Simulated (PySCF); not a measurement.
**Lr⁷⁸⁺: ionisation energy**

Lr⁷⁸⁺ [Ar] 3d7 (4F) → Lr⁷⁹⁺ [Ar] 3d6 (5D), as a difference of total energies. Computed with PySCF 2.14 in an uncontracted even-tempered set (16 s from 27 bohr⁻², ratio 2.5; 13 p from 36 bohr⁻², ratio 2.5; 7 d from 36 bohr⁻², ratio 2.5; 4 f from 140 bohr⁻², ratio 2.7; 3 g from 200 bohr⁻², ratio 2.7), with scalar relativity by spin-free X2C-1e. Correlated levels: outer shells: [Ne] frozen; virtual orbitals above 40 to 60 times the deepest correlated orbital energy dropped. The calculations carry no spin-orbit coupling.

```csv
method,ionisation energy (eV)
UHF,10648.8
LDA,10645.6
PBE,10648.1
PBE0,10648.8
r2SCAN,10651.4
B97-3,10648.8
PBEsol,10646.4
MP2 (outer shells),10650.0
SCS-MP2 (outer shells),10650.2
```

Spin-orbit coupling is strong in these open shells (close to jj coupling). The scalar numbers leave it out and a first-order estimate fails, so it can dominate the gap to the real levels.

Breit and QED terms and the two-electron picture change are absent.

For comparison: 10520 ± 120 eV (theoretical estimate listed by NIST; NIST Atomic Spectra Database, ionization energies).
